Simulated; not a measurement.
The gradient vanishes at this geometry of [CH4]+.

```xyz
5

C      0.0000     0.0000     0.0000
H      1.1220     0.0000     0.0000
H      0.0000     1.1220     0.0000
H     -1.1220     0.0000     0.0000
H      0.0000    -1.1220     0.0000
```
Charge +1, spin multiplicity 2.

Minimum or saddle, according to PBE/def2-TZVP, unrestricted?

Saddle of order 4, 1632i, 414i, 414i, 399i cm⁻¹. Modes (cm⁻¹): 1632i, 414i, 414i, 399i, 1314, 2677 (the lowest ones). The lowest imaginary mode moves mainly H2, H3, H4, H5. Stepping along it and relaxing lowers the energy by 18.6 kcal/mol: the bonds are kept, in a shape that is four-coordinate with largest angles of 142° and 142° (that point against this one: sorted bond angles differing by up to 38°), and the point group is then D2d (minimum). At the final point <S²> = 0.75.
